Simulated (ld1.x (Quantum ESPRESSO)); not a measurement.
**Building the PAW potential for Ge (PBE, scalar-relativistic).**

ld1.x (Quantum ESPRESSO) 7.5 input, shortened:

```
&input
   title='Ge', zed=32., rel=1, dft='PBE', iswitch=3,
   config='[Ar] 3d10 4s2 4p2'
 /
 &inputp
   pseudotype=3, lpaw=.true., tm=.true., lloc=-1, rcloc=1.10,
   nlcc=.true., new_core_ps=.true.,
   which_augfun='PSQ', rmatch_augfun=0.50
 /
6
4S  1  0   2.00   0.00  1.25  1.50  0.0
4S  1  0   0.00   3.05  1.25  1.50  0.0
3P  2  1   6.00   0.00  0.90  1.00  0.0
4P  3  1   2.00   0.00  0.90  1.00  0.0
3D  3  2  10.00   0.00  0.70  0.95  0.0
3D  3  2   0.00   0.05  0.70  0.95  0.0
 &test
   configts(1)='3p6 3d10 4s2 4p2'
 /
```

Question: Is a potential produced?

Answer: No. ld1.x (Quantum ESPRESSO) 7.5 stopped with "new_paw_hamiltonian: negative rho": the spherical valence density built from the smooth waves and the augmentation charge turned negative at some radius.

Cost: the run behind this lasted 0.13 s of wall time on one thread (processor not recorded).
